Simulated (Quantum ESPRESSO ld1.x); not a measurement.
The numbers below are computed, except where a source is named.
Am+, 94 electrons, occupied as [Rn] 5f7 7s1. Level of theory: Dirac Kohn-Sham, LDA (Slater exchange, Perdew-Zunger correlation), spin-unpolarised, spherical densities, point nucleus; open shells fill j = l - 1/2 first (ld1.x of Quantum ESPRESSO 7.5).

Normalised radial functions P(r) = r R(r) (large component), r in bohr:

r	7s1/2	5f7/2
0.001606	0.0328	0.0000
0.002212	0.0382	0.0000
0.003022	0.0429	0.0000
0.004162	0.0459	0.0000
0.005731	0.0452	0.0000
0.007892	0.0383	0.0001
0.01078	0.0232	0.0002
0.01485	-0.0022	0.0005
0.02045	-0.0344	0.0017
0.02793	-0.0618	0.0049
0.03847	-0.0660	0.0137
0.05298	-0.0272	0.0359
0.07296	0.0468	0.0852
0.09967	0.0959	0.1745
0.1373	0.0460	0.3079
0.189	-0.0851	0.4318
0.2582	-0.1248	0.4305
0.3556	0.0345	0.1931
0.4897	0.1883	-0.2564
0.6744	0.0514	-0.7024
0.9214	-0.2299	-0.9012
1.269	-0.2605	-0.8206
1.747	0.0703	-0.5905
2.387	0.4568	-0.3618
3.287	0.6088	-0.1871
4.527	0.4604	-0.0797
6.235	0.2048	-0.0251
8.518	0.0504	-0.0052
11.73	0.0054	-0.0005

7s1/2: eigenvalue -9.313 eV, 6 radial nodes at r = 0.0145, 0.0601, 0.155, 0.338, 0.713, 1.66 bohr, <r> = 3.69 bohr, 90 % of the charge inside 5.32 bohr. 5f7/2: eigenvalue -8.096 eV, 1 radial node at r = 0.413 bohr, <r> = 1.39 bohr, 90 % of the charge inside 2.32 bohr.

Cost: the calculation behind this took 0.97 s on one thread (processor not recorded).
